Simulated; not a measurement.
Species: ethyl(trifluoro)silane, C₂H₅F₃Si, net charge 0, singlet state. SMILES: F[Si](F)(CC)F

Atoms: C1, C2, Si3, F4, F5, F6, H7, H8, H9, H10, H11. Bonds: C1-C2, C1-H7, C1-H8, C1-H9, C2-Si3, C2-H10, C2-H11, Si3-F4, Si3-F5, Si3-F6.

Optimised bond lengths (Å) and angles (degrees) at several levels: SVWN5/def2-TZVP with the program; r2SCAN/def2-TZVP with the program; PBE0/def2-TZVP with the program.

```json
[
 {"coordinate": "C1-C2", "SVWN5/def2-TZVP": "1.519", "r2SCAN/def2-TZVP": "(withheld)", "PBE0/def2-TZVP": "1.530"},
 {"coordinate": "C1-H7", "SVWN5/def2-TZVP": "1.101", "r2SCAN/def2-TZVP": "1.092", "PBE0/def2-TZVP": "1.092"},
 {"coordinate": "C2-Si3", "SVWN5/def2-TZVP": "1.822", "r2SCAN/def2-TZVP": "(withheld)", "PBE0/def2-TZVP": "1.836"},
 {"coordinate": "C2-H10", "SVWN5/def2-TZVP": "1.105", "r2SCAN/def2-TZVP": "(withheld)", "PBE0/def2-TZVP": "1.095"},
 {"coordinate": "Si3-F4", "SVWN5/def2-TZVP": "1.580", "r2SCAN/def2-TZVP": "(withheld)", "PBE0/def2-TZVP": "1.581"},
 {"coordinate": "Si3-F5", "SVWN5/def2-TZVP": "1.579", "r2SCAN/def2-TZVP": "(withheld)", "PBE0/def2-TZVP": "1.580"},
 {"coordinate": "C2-C1-H7", "SVWN5/def2-TZVP": "111.4", "r2SCAN/def2-TZVP": "110.9", "PBE0/def2-TZVP": "110.9"},
 {"coordinate": "C2-C1-H8", "SVWN5/def2-TZVP": "111.5", "r2SCAN/def2-TZVP": "(withheld)", "PBE0/def2-TZVP": "111.5"},
 {"coordinate": "H7-C1-H8", "SVWN5/def2-TZVP": "107.5", "r2SCAN/def2-TZVP": "(withheld)", "PBE0/def2-TZVP": "107.6"},
 {"coordinate": "H8-C1-H9", "SVWN5/def2-TZVP": "107.3", "r2SCAN/def2-TZVP": "(withheld)", "PBE0/def2-TZVP": "107.6"},
 {"coordinate": "C1-C2-Si3", "SVWN5/def2-TZVP": "112.3", "r2SCAN/def2-TZVP": "(withheld)", "PBE0/def2-TZVP": "114.1"}
]
```

Complete the blanks.


- C1-C2, r2SCAN/def2-TZVP: 1.536
- C2-Si3, r2SCAN/def2-TZVP: 1.833
- C2-H10, r2SCAN/def2-TZVP: 1.096
- Si3-F4, r2SCAN/def2-TZVP: 1.582
- Si3-F5, r2SCAN/def2-TZVP: 1.581
- C2-C1-H8, r2SCAN/def2-TZVP: 111.3
- H7-C1-H8, r2SCAN/def2-TZVP: 107.7
- H8-C1-H9, r2SCAN/def2-TZVP: 107.7
- C1-C2-Si3, r2SCAN/def2-TZVP: 113.3
